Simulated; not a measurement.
The gradient vanishes at this geometry of [TeOCl]+ (point group C∞v).

```xyz
3

Te     0.0000     0.0000     0.2064
O      0.0000     0.0000     2.0250
Cl     0.0000     0.0000    -2.2314
```
Charge +1, spin multiplicity 1.

Minimum or saddle, according to PBE/def2-TZVP with def2 ECPs, restricted as run?

Saddle of order 2, 240i, 240i cm⁻¹. Vibrational wavenumbers (cm⁻¹): 240i, 240i, 312, 808. The lowest imaginary mode moves mainly O2. Stepping along it and relaxing lowers the energy by 40.3 kcal/mol: the bonds are kept, in a shape that is bent, 106° (that point against this one: Cl–Te 2.28 against 2.44 Å; sorted bond angles differing by up to 74°), and the point group is then Cs (minimum).
